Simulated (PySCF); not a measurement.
Level of theory: PBE-D3(BJ)/def2-TZVP // PBE0-D3(BJ)/def2-SVP (PySCF). Gas-phase values, no solvent. One relaxed conformer stands for a flexible species; it need not be the lowest. Excitations are Tamm–Dancoff values on a coarser integration grid. The basis has no diffuse functions, so Rydberg states are missing or too high.

Reference species: [Ga(CH3)3(pyridine)] (neutral, multiplicity 1).

```json
{
  "HOMO–LUMO gap": "2.63 eV",
  "S1–T1 gap (TDA)": "0.13 eV",
  "S1 oscillator strength": "0.002"
}
```

Changed species: [Ga(CH3)3(NH3)] (adduct with NH3; the reference has adduct with pyridine).

**Question.** Predict the effect on the HOMO–LUMO gap, S1–T1 gap (TDA) and S1 oscillator strength.

**Answer.** the HOMO–LUMO gap increases by 2.04 eV, to 4.67 eV; the S1–T1 gap (TDA) falls by 0.07 eV, to 0.06 eV; the S1 oscillator strength hardly moves.
